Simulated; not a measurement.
Consider the ligand exchange at the Si–N bond: `[SiH3][N]([SiH3])[AlH][Cl]` + `OC(O)O` → `OC(O)O[SiH3]` + `[SiH3][NH][AlH][Cl]`.

Program: an electronic-structure code. Geometries: PBE0-D4/def2-TZVP. ΔE: electronic, gas phase. CCSD(T)/CBS is the MP2 limit (def2-TZVPP, def2-QZVPP) plus CCSD(T) − MP2 in def2-TZVPP, frozen cores. Functionals use def2-TZVPP. Each species was taken in one conformer, which may not be the lowest.

| level | ΔE (kJ/mol) | difference from CCSD(T)/CBS |
| --- | --- | --- |
| r2SCAN-D4 | -30.7 | -1.9 |
| PBE0-D4 | -24.7 | 4.1 |
| ωB97X-V | -31.8 | -3.0 |
| ωB97M-V | -30.2 | -1.4 |
| PBE0 | -28.8 | 0.0 |
| SCS-MP2/def2-TZVPP | -31.9 | -3.1 |
| CCSD/def2-TZVPP | -31.5 | -2.7 |
| SCS-MP2/def2-QZVPP | -31.8 | -3.0 |
| MP2/CBS(def2) | -28.0 | 0.8 |
| CCSD/CBS(def2) | -31.0 | -2.2 |
| CCSD(T)/CBS | -28.8 | 0 |

Largest T1 diagnostic among the species: 0.012.

The D4 term adds +7.7 kJ/mol with B3LYP and +4.1 kJ/mol with PBE0; it sums over pairs of atoms, weighted by their polarisabilities, and B3LYP, whose exchange is more repulsive, gets the larger term. In def2-TZVPP, CCSD(T) changes the Hartree–Fock value by +14.8 kJ/mol (the triples alone add +2.2 kJ/mol) and MP2 changes it by +15.6 kJ/mol.

B3LYP here is the variant with VWN-RPA as its local correlation; programs differ in this.

CCSD(T)/CBS has its own doubt, a few kJ/mol and more with outer-core shells, so smaller differences from it don't rank the levels.

Wall-clock times of runs on species here (8 to 12 atoms): PBE0-D4/def2-TZVPP single point (4 runs), 1.9 to 9.5 s each on 2 to 4 threads, plus one NVIDIA H100 GPU for one of the runs; PBE0-D4/def2-TZVP vibrational analysis (3 runs), 61 s to 3.2 min each on 2 threads, plus one NVIDIA H100 GPU for one of the runs. They ran on various AMD EPYC and Arm Neoverse processors. The hosts and some GPUs were shared, and the program was a development build.
